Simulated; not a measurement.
Start from `C[NH][Zr]([F])([NH]C)[NH]C` and change one element to get `C[NH][Ti]([F])([NH]C)[NH]C`.

PBE0-D4/def2-TZVP geometries, multiplicity 1. Each molecule was computed in one conformer, which needn't be the lowest.

Elements past krypton have def2 core potentials. Scalar relativity is left out up to krypton.

| property | `C[NH][Zr]([F])([NH]C)[NH]C` |
| --- | --- |
| LUMO energy (ωB97M-V/def2-TZVPP) / eV | 0.98 |
| HOMO energy (PBE0/def2-TZVPP) / eV | -6.41 |
| LUMO energy (PBE/def2-TZVPP) / eV | -0.88 |
| HOMO energy (B3LYP/def2-TZVPP) / eV | -6.20 |
| HOMO energy (PBE/def2-TZVPP) / eV | -5.11 |
| HOMO–LUMO gap (PBE/def2-TZVPP) / eV | 4.23 |

(1) Give the same properties after the change, and the shifts. (Estimate.)

## Answers

(1) The calculation gave: 
| property | `C[NH][Ti]([F])([NH]C)[NH]C` | shift |
| --- | --- | --- |
| LUMO energy (ωB97M-V/def2-TZVPP) / eV | 1.24 | 0.26 |
| HOMO energy (PBE0/def2-TZVPP) / eV | -6.53 | -0.12 |
| LUMO energy (PBE/def2-TZVPP) / eV | -1.72 | -0.84 |
| HOMO energy (B3LYP/def2-TZVPP) / eV | -6.32 | -0.12 |
| HOMO energy (PBE/def2-TZVPP) / eV | -5.23 | -0.12 |
| HOMO–LUMO gap (PBE/def2-TZVPP) / eV | 3.51 | -0.72 |

With PBE0 the HOMO falls by 0.12 eV and the LUMO falls by 0.68 eV, so the gap narrows by about 0.56 eV. PBE moves the HOMO by -0.12 eV and ωB97M-V by -0.12 eV.

Positive LUMOs are unbound, so they and the gaps depend on the basis.

B3LYP here is the variant with VWN-RPA as its local correlation; programs differ in this.

Wall-clock times of runs on species here (20 atoms): PBE0-D4/def2-TZVPP single point (2 runs), 2.4 to 10 s each; B97M-V/def2-TZVPP single point (2 runs), 3.3 to 14 s each; wB97M-V/def2-TZVPP single point (2 runs), 4.1 to 16 s each; PBE0-D4/def2-TZVP relaxation (2 runs), 14 s to 1.7 min each. They ran on one NVIDIA H100 GPU, with 4 to 5 threads of AMD EPYC 7R13. The hosts and some GPUs were shared, so the times are rough. The program was a development build.
